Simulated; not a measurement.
The table gives one normalised radial function P(r) = r R(r) (large component) of Rn2+ in [Hg] 6p4 (r in bohr). Calculated with a radial shooting solver on a logarithmic mesh with Libxc functionals: Dirac Kohn-Sham, PBE, spin-unpolarised, spherical densities, finite nucleus; open shells are shared between the two j in proportion to 2j + 1; Fermi nuclear charge, rms radius 5.6915 fm.

r	P
0.0005861	0.0099
0.0007879	0.0131
0.001068	0.0175
0.001436	0.0234
0.001946	0.0320
0.002616	0.0439
0.003545	0.0612
0.004767	0.0852
0.00646	0.1197
0.008686	0.1652
0.01177	0.2246
0.01583	0.2900
0.02145	0.3495
0.02884	0.3685
0.03908	0.2995
0.05255	0.1046
0.07121	-0.2077
0.09574	-0.4757
0.1298	-0.4506
0.1745	0.0059
0.2364	0.6105
0.3179	0.6784
0.4308	-0.0746
0.5792	-1.0084
0.785	-1.3187
1.055	-0.9104
1.43	-0.3614
1.923	-0.0841
2.606	-0.0095
3.504	-0.0005
4.749	0.0000
6.385	0.0000

Which n and l does it have? It may be an empty orbital.

Answer. n = 5, l = 1: the number of nodes gives n - l - 1 = 3, the rise at small r points to l (for j = l - 1/2 the large component starts outside the nucleus as r^gamma with gamma = sqrt(l^2 - (Z/c)^2) = 0.78 and the r^(l+1) term takes over further out; the orbital of l - 1 with the same j starts with the same power, but with a larger coefficient, and does not steepen), and the extent must fit the shell. The curve is that of 5p1/2; the two j differ most near the nucleus, where j = l - 1/2 has the larger amplitude, and in heavy atoms j = l - 1/2 is also the more compact. 5p1/2: eigenvalue -171.53 eV, 3 radial nodes at r = 0.0587, 0.174, 0.421 bohr, <r> = 0.811 bohr, 90 % of the charge inside 1.16 bohr.

Timing: the run behind this took 0.15 s of wall time on one thread (processor not recorded).
